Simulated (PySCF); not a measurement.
PySCF input (M06-2X/def2-TZVPD):

```python
from pyscf import gto, scf, dft

mol = gto.M(
    atom='''
    Ga    0.00000000    0.00000000    0.00000000
    Cl   -0.00000000   -0.00000000   -2.03809334
    Cl    0.00000000    0.00000000    2.03809334
    ''',
    basis='def2-tzvpd',
    charge=1,
    spin=2,
    symmetry='D2h',
    verbose=4,
)

mf = dft.UKS(mol, xc='m062x').density_fit(auxbasis='def2-universal-jkfit')
mf.grids.level = 4
mf.conv_tol = 1e-9
mf.max_cycle = 100
mf.max_memory = 1500
mf.kernel()
if not mf.converged:
    mf = mf.newton()
    mf.kernel(mf.make_rdm1())
mf.analyze()
```

End of the output:

```
Extra cycle  E= -2844.83952894766  delta_E= -1.82e-11  |g|= 2.57e-06  |ddm|= 1.65e-05
converged SCF energy = -2844.83952894766  <S^2> = 2.0157542  2S+1 = 3.0104845
**** SCF Summaries ****
Total Energy =                       -2844.839528947659346
Nuclear Repulsion Energy =             311.182454130201904
One-electron Energy =                -4559.979763444534910
Two-electron Energy =                 1403.957780366673205
Two-electron Coulomb Energy =         1535.352876269347234
DFT Exchange-Correlation Energy =     -131.395095902674058
HOMO-LUMO gap [eV] =                    -1.598167766874414
Wave-function symmetry = B3g
alpha occupancy for each irrep:     Ag  B1g  B2g  B3g   Au  B1u  B2u  B3u
                                    11    1    3    3    0    7    4    4
beta  occupancy for each irrep:     Ag  B1g  B2g  B3g   Au  B1u  B2u  B3u
                                    10    1    3    2    0    7    4    4
**** MO energy ****
alpha MO #1 (Ag #1), energy= -375.031389746255 occ= 1
alpha MO #2 (Ag #2), energy= -102.919366984675 occ= 1
alpha MO #3 (B1u #1), energy= -102.919351772884 occ= 1
alpha MO #4 (Ag #3), energy= -46.9077267795958 occ= 1
alpha MO #5 (B2u #1), energy= -41.6610408211035 occ= 1
alpha MO #6 (B3u #1), energy= -41.6605527096064 occ= 1
alpha MO #7 (B1u #2), energy= -41.6594166446927 occ= 1
alpha MO #8 (Ag #4), energy= -10.0796958505209 occ= 1
alpha MO #9 (B1u #3), energy= -10.0796820014127 occ= 1
alpha MO #10 (B3g #1), energy= -7.80663365460369 occ= 1
alpha MO #11 (B2u #2), energy= -7.80663004538811 occ= 1
alpha MO #12 (B1u #4), energy= -7.80075637568233 occ= 1
alpha MO #13 (Ag #5), energy= -7.80075194292345 occ= 1
alpha MO #14 (B2g #1), energy= -7.79512565518877 occ= 1
alpha MO #15 (B3u #2), energy= -7.79512203087566 occ= 1
alpha MO #16 (Ag #6), energy= -6.04057958478694 occ= 1
alpha MO #17 (B2u #3), energy= -4.3117027073801 occ= 1
alpha MO #18 (B3u #3), energy= -4.31082883741174 occ= 1
alpha MO #19 (B1u #5), energy= -4.30921292612707 occ= 1
alpha MO #20 (Ag #7), energy= -1.30907996255127 occ= 1
alpha MO #21 (B3g #2), energy= -1.27608925504193 occ= 1
alpha MO #22 (B1g #1), energy= -1.27587354514793 occ= 1
alpha MO #23 (Ag #8), energy= -1.2758685494848 occ= 1
alpha MO #24 (B2g #2), energy= -1.27512389773864 occ= 1
alpha MO #25 (B1u #6), energy= -1.19698035118086 occ= 1
alpha MO #26 (Ag #9), energy= -1.1768466676328 occ= 1
alpha MO #27 (Ag #10), energy= -0.772541200644874 occ= 1
alpha MO #28 (B1u #7), energy= -0.726490786405691 occ= 1
alpha MO #29 (B2u #4), energy= -0.690715925095999 occ= 1
alpha MO #30 (B3g #3), energy= -0.677268983710391 occ= 1
alpha MO #31 (B3u #4), energy= -0.668072196450897 occ= 1
alpha MO #32 (B2g #3), energy= -0.652997414839778 occ= 1
alpha MO #33 (Ag #11), energy= -0.435203999221503 occ= 1
alpha MO #34 (B2u #5), energy= -0.245608818667966 occ= 0
alpha MO #35 (B3u #5), energy= -0.240940456717466 occ= 0
alpha MO #36 (Ag #12), energy= -0.124700343053778 occ= 0
alpha MO #37 (B1u #8), energy= -0.103474259882717 occ= 0
alpha MO #38 (B2u #6), energy= -0.0905177552214145 occ= 0
alpha MO #39 (B3u #6), energy= -0.088441278260607 occ= 0
alpha MO #40 (Ag #13), energy= -0.081579026220283 occ= 0
alpha MO #41 (B1g #2), energy= -0.0814014092843012 occ= 0
alpha MO #42 (Ag #14), energy= -0.0769195443816282 occ= 0
alpha MO #43 (B3g #4), energy= -0.0717645882900815 occ= 0
alpha MO #44 (B2g #4), energy= -0.0694907363481114 occ= 0
alpha MO #45 (B1u #9), energy= -0.0290496939361518 occ= 0
alpha MO #46 (B3g #5), energy= 0.00638454318747428 occ= 0
alpha MO #47 (B2g #5), energy= 0.0127804984735498 occ= 0
alpha MO #48 (B1u #10), energy= 0.0151403410174701 occ= 0
alpha MO #49 (Au #1), energy= 0.0162548811662104 occ= 0
alpha MO #50 (Ag #15), energy= 0.020894330588438 occ= 0
alpha MO #51 (B1u #11), energy= 0.0254208851849946 occ= 0
alpha MO #52 (Ag #16), energy= 0.0383828497495058 occ= 0
alpha MO #53 (B1g #3), energy= 0.0509526900337396 occ= 0
alpha MO #54 (Ag #17), energy= 0.0511725019505117 occ= 0
alpha MO #55 (B3g #6), energy= 0.0732298188499971 occ= 0
alpha MO #56 (B2g #6), energy= 0.0780036927206726 occ= 0
alpha MO #57 (Ag #18), energy= 0.0861984393462478 occ= 0
alpha MO #58 (B2u #7), energy= 0.108036413115991 occ= 0
alpha MO #59 (B3u #7), energy= 0.114021613995815 occ= 0
alpha MO #60 (B1u #12), energy= 0.12198462733723 occ= 0
alpha MO #61 (B1g #4), energy= 0.136537490504144 occ= 0
alpha MO #62 (Ag #19), energy= 0.136570068979648 occ= 0
alpha MO #63 (B2u #8), energy= 0.163740838518814 occ= 0
alpha MO #64 (B3u #8), energy= 0.167172774948153 occ= 0
alpha MO #65 (B3g #7), energy= 0.219374862677244 occ= 0
alpha MO #66 (B2g #7), energy= 0.223595800948763 occ= 0
alpha MO #67 (Ag #20), energy= 0.294024194740263 occ= 0
alpha MO #68 (B1u #13), energy= 0.317309610038908 occ= 0
alpha MO #69 (B2u #9), energy= 0.340687337199245 occ= 0
alpha MO #70 (B3u #9), energy= 0.350448773274294 occ= 0
alpha MO #71 (Ag #21), energy= 0.38114733442141 occ= 0
alpha MO #72 (B1u #14), energy= 0.40033479425724 occ= 0
alpha MO #73 (Au #2), energy= 0.400410770838931 occ= 0
alpha MO #74 (B1u #15), energy= 0.436562511375453 occ= 0
alpha MO #75 (B3g #8), energy= 0.44293684364081 occ= 0
alpha MO #76 (B2u #10), energy= 0.445192896190596 occ= 0
alpha MO #77 (B1g #5), energy= 0.446178655660342 occ= 0
alpha MO #78 (Ag #22), energy= 0.446274393926804 occ= 0
alpha MO #79 (B2g #8), energy= 0.451114934791509 occ= 0
alpha MO #80 (B3u #10), energy= 0.453021742948859 occ= 0
alpha MO #81 (Ag #23), energy= 0.462904887741989 occ= 0
alpha MO #82 (B3g #9), energy= 0.579956370343227 occ= 0
alpha MO #83 (B2g #9), energy= 0.588707667200548 occ= 0
alpha MO #84 (B1u #16), energy= 0.598103397712666 occ= 0
alpha MO #85 (Ag #24), energy= 0.598920841120794 occ= 0
alpha MO #86 (B2u #11), energy= 0.684662151124703 occ= 0
alpha MO #87 (B3u #11), energy= 0.684665368857988 occ= 0
alpha MO #88 (B1g #6), energy= 0.699197218217238 occ= 0
alpha MO #89 (Ag #25), energy= 0.699241289820119 occ= 0
alpha MO #90 (B1u #17), energy= 0.746672610399465 occ= 0
alpha MO #91 (Au #3), energy= 0.746692048483753 occ= 0
alpha MO #92 (B3g #10), energy= 0.802768373364792 occ= 0
alpha MO #93 (B2g #10), energy= 0.808625919883108 occ= 0
alpha MO #94 (B1u #18), energy= 0.949652782952974 occ= 0
alpha MO #95 (Ag #26), energy= 1.02538617472441 occ= 0
alpha MO #96 (B2u #12), energy= 1.04205282671776 occ= 0
alpha MO #97 (B3u #12), energy= 1.05078524827345 occ= 0
alpha MO #98 (B1u #19), energy= 1.21969823903338 occ= 0
alpha MO #99 (Ag #27), energy= 1.2320270623028 occ= 0
alpha MO #100 (B1u #20), energy= 1.70432015078527 occ= 0
alpha MO #101 (Au #4), energy= 1.70437815283461 occ= 0
alpha MO #102 (B1g #7), energy= 1.71924465050597 occ= 0
```
